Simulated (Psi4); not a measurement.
C3H5 (SMILES C=[C-]C), charge -1, singlet, at a GFN2-xTB geometry (a gas-phase anion, which may not be bound at this level).

Input for Psi4:
```
memory 2 GB

molecule {
-1 1
  C     1.21686285    0.18064468   -0.01811021
  C    -0.03073571    0.64943625   -0.01639561
  H     1.55400853   -0.90155213    0.00604924
  H     2.07987196    0.86156060   -0.04519938
  C    -1.09237829   -0.45448601    0.02379043
  H    -0.70655261   -1.50225173    0.04652436
  H    -1.73516936   -0.33296119    0.90943146
  H    -1.75465160   -0.37836511   -0.85251336
}

set basis cc-pvdz
set scf_type pk
set puream true
set d_convergence 1e-8
set dft_radial_points 99
set dft_spherical_points 590

energy('r2scan')
print_variables()
```

Question: Estimate the number of basis functions that R2SCAN/cc-pVDZ (Psi4) returns for this input.

Answer: 67

Question: Give the nuclear repulsion energy at the level R2SCAN/cc-pVDZ.

Answer: 63.7261 Eh

Question: What is the computed total energy (R2SCAN/cc-pVDZ)?

Answer: -117.152492 Ha

A gas-phase anion may not be bound at this level; its values then depend on the basis.
